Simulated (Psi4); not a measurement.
F3Ge, charge +1, singlet, geometry from GFN2-xTB (a state made from the parent by changing its charge). Base run: HF/cc-pVDZ (Psi4).

The Psi4 input:
```
memory 2 GB

molecule {
1 1
  F    -1.06955497   -1.29731150    0.03732072
  Ge    0.00000000    0.00000000   -0.00000000
  F     1.65849644   -0.27790088   -0.02276996
  F    -0.58894146    1.57521237   -0.01455076
}

set basis cc-pvdz
set stability_analysis check
set scf_type pk

energy('scf')
print_variables()
```

The bond that is stretched is that between atoms 3 and 2. A test that says stable can miss a lower solution.

Each row names what was changed in the base input (with any setting that the change needs).

| change | ΔE vs base (kcal/mol) | <S^2> | outcome |
|---|---|---|---|
| base | 0.000 | 0.000 | converged |
| stability_analysis = follow; reference = uhf | 0.000 | 0.000 | converged |
| bond × 1.25 | 51.77 | 0.000 | converged |
| stability_analysis = follow; reference = uhf; bond × 1.25 | 43.37 | 0.515 | converged |
| bond × 1.5 | 112.1 | 0.000 | converged |
| stability_analysis = follow; reference = uhf; bond × 1.5 | 53.89 | 0.913 | converged |
| bond × 1.8 | 162.3 | 0.000 | converged |
| stability_analysis = follow; reference = uhf; bond × 1.8 | 55.56 | 0.998 | converged |
| bond × 2.2 | 199.5 | 0.000 | converged |
| stability_analysis = follow; reference = uhf; bond × 2.2 | - | - | not converged |
| bond × 3.0 | - | - | not converged |
| stability_analysis = follow; reference = uhf; bond × 3.0 | - | - | not converged |

Psi4 reported an instability in these rows: stability_analysis = follow; reference = uhf; bond × 1.25; stability_analysis = follow; reference = uhf; bond × 1.5; stability_analysis = follow; reference = uhf; bond × 1.8; stability_analysis = follow; reference = uhf; bond × 2.2 (restricted rows aren't judged here).

Where a bond breaks into two radicals, a solution with restricted orbitals usually stops being the lowest and lies too high; an unrestricted one lies lower at the price of spin contamination, which <S^2> shows.
